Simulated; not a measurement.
```yaml
crystal:
  periodic: [false, false, false]
  atoms:
    - {symbol: C, position_ang: [-3.600773, 2.318409, -1.380815]}
    - {symbol: Al, position_ang: [0.504057, 1.693952, -0.219130]}
    - {symbol: C, position_ang: [1.769667, 1.541304, 3.777683]}
    - {symbol: F, position_ang: [3.062907, 2.633527, -2.733771]}
    - {symbol: As, position_ang: [1.206046, -4.073205, -1.780980]}
    - {symbol: H, position_ang: [-5.078032, 1.002816, -0.204562]}
    - {symbol: H, position_ang: [-4.280749, 4.630982, -1.172387]}
    - {symbol: H, position_ang: [-3.786285, 1.909026, -3.640641]}
    - {symbol: H, position_ang: [4.087372, 0.656689, 4.200572]}
    - {symbol: H, position_ang: [0.280615, 0.249507, 5.252699]}
    - {symbol: H, position_ang: [1.725852, 3.768528, 4.678562]}
    - {symbol: H, position_ang: [4.133272, -5.475772, -1.426865]}
    - {symbol: H, position_ang: [0.573872, -5.006384, -4.909882]}
    - {symbol: H, position_ang: [-0.521642, -6.427400, -0.469549]}
basis:
  gaussian: {orbitals: STO-3G}
hamiltonian: {xc: {name: PBE0}, dispersion: d3bj}
output: {forces: true}
```

```sh
$ dft run in.yaml --threads 2 --pin off --events-out ev --progress --plain --max-ram 32768MiB --backend cpu
```

Output, abridged:

```
Functional definition: PBE0
553 factors; integrals over basis functions are off by at most 3.1e-5 eV
mean field evaluation 1: about -71393.6141 eV, gradient 6.9e1 eV
mean field evaluation 2: about -70885.2455 eV, gradient 5.7e1 eV
mean field evaluation 4: about -71350.8024 eV, gradient 6.3e1 eV
mean field evaluation 8: about -71456.8556 eV, gradient 1.1e1 eV
mean field evaluation 16: about -71459.0525 eV, gradient 2.3e-2 eV
mean field evaluation 32: about -71459.0651 eV, gradient 8.8e-3 eV
mean field evaluation 192: about -71459.0410 eV, gradient 8.2e-2 eV
mean field evaluation 224: about -71459.0517 eV, gradient 2.7e-6 eV
mean field -71459.06610263 eV, -2626.0722425768 hartree, gradient 4.0e-9 eV, S^2 0.000000; 17 other end points of the search recorded, 0 dependent functions left out
reference -71459.06614479 eV, -2626.0722441264 hartree; 38, 38 occupied and 13, 13 virtual orbitals, 553 factors
Total energy: -71459.21994776 eV, -2626.0778962811 hartree
Atom 0 at    -3.600773     2.318409    -1.380815 Å, force    -2.970316     0.211369    -1.307898 eV/Å
Atom 1 at     0.504057     1.693952    -0.219130 Å, force     0.143771     0.153601    -0.088489 eV/Å
Atom 2 at     1.769667     1.541304     3.777683 Å, force     0.499905     0.505885     3.161065 eV/Å
Atom 3 at     3.062907     2.633527    -2.733771 Å, force    -0.292186    -0.110774     0.286899 eV/Å
Atom 4 at     1.206046    -4.073205    -1.780980 Å, force     0.235029    -2.760478    -0.578973 eV/Å
Atom 5 at    -5.078032     1.002816    -0.204562 Å, force     2.179919     1.983205    -1.852626 eV/Å
Atom 6 at    -4.280749     4.630982    -1.172387 Å, force     0.794967    -2.795249    -0.233573 eV/Å
Atom 7 at    -3.786285     1.909026    -3.640641 Å, force     0.217528     0.560452     3.452946 eV/Å
Atom 8 at     4.087372     0.656689     4.200572 Å, force    -2.403753     0.931606    -0.448452 eV/Å
Atom 9 at     0.280615     0.249507     5.252699 Å, force     1.772899     1.562664    -1.765305 eV/Å
Atom 10 at     1.725852     3.768528     4.678562 Å, force     0.056437    -2.995498    -1.202767 eV/Å
Atom 11 at     4.133272    -5.475772    -1.426865 Å, force    -1.704190     0.787018    -0.218089 eV/Å
Atom 12 at     0.573872    -5.006384    -4.909882 Å, force     0.345422     0.469849     1.645925 eV/Å
Atom 13 at    -0.521642    -6.427400    -0.469549 Å, force     1.124569     1.496350    -0.850665 eV/Å
Dipole moment:     0.583025    -0.222860    -0.654462 e Å
```

What is wrong with this run?

The geometry is stretched to more than twice its size. Self-consistency was reached. The result belongs to that input, not to the molecule as meant.
